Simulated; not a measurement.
Task: Coulomb parameter of the 5d shell of the platinum ion Pt3+ in the model configuration [Xe] 4f14 5d5.5 6s1.5, as a second difference U = [E(n + 0.5) + E(n - 0.5) - 2 E(n)] / (0.5)^2 with all orbitals relaxed. "Bare": the charge of the atom changes with n. "Screened": the 6s shell takes up the change at fixed total charge, which measures U(5d,5d) + U(6s,6s) - 2 U(5d,6s). Calculated with a radial shooting solver on a logarithmic mesh with Libxc functionals: scalar-relativistic Kohn-Sham, LDA (Slater exchange, Perdew-Wang correlation), spin-unpolarised, spherical densities, finite nucleus; Fermi nuclear charge, rms radius 5.427 fm. Estimate both.

Result: U(bare) = 13.825 eV, U(screened by 6s) = 1.408 eV, against the Slater integral F0(5d,5d) = 17.009 eV with frozen orbitals.

Cost: 5 timed runs behind this needed 0.15 s of wall time each, on one thread (processor not recorded).
